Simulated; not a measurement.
All-electron atom: Hs0.75+ in [Rn] 5f14 6d6.25 7s1 (fractional occupations, a model configuration). Calculated with a radial shooting solver on a logarithmic mesh with Libxc functionals: scalar-relativistic Kohn-Sham, BLYP, spin-unpolarised, spherical densities, point nucleus.

Unscreened Slater integrals over Kohn-Sham orbitals (cm^-1).

integral    value
F0(6d,6d)   97855
F2(6d,6d)   50857
F4(6d,6d)   33544
F0(6d,7s)   82070
G2(6d,7s)   31131
F0(6d,5f)  124800
F2(6d,5f)   34958
F4(6d,5f)   17076
G1(6d,5f)   12838
G3(6d,5f)   11000
G5(6d,5f)  8711.3
F0(6d,6p)  115920
F2(6d,6p)   54148
G1(6d,6p)   58966
G3(6d,6p)   36883
F0(7s,7s)   73780
F0(7s,5f)   94375
G3(7s,5f)  3957.2
F0(7s,6p)   90213
G1(7s,6p)   10092
F0(5f,5f)  247480
F2(5f,5f)  125330
F4(5f,5f)   83129
F6(5f,5f)   61592
F0(5f,6p)  178420
F2(5f,6p)   72876
G2(5f,6p)   37844
G4(5f,6p)   29528
F0(6p,6p)  152510
F2(6p,6p)   83459

Derived for the open shells (J is the average intra-shell exchange parameter used in DFT+U). 6d: Racah B = F2/49 - 5 F4/441 = 657.6 cm^-1, C = 35 F4/441 = 2662 cm^-1, C/B = 4.05, F4/F2 = 0.660, J = (F2 + F4)/14 = 6029 cm^-1.

Timing: the run behind this needed 0.24 s (wall time) on one thread (processor not recorded).
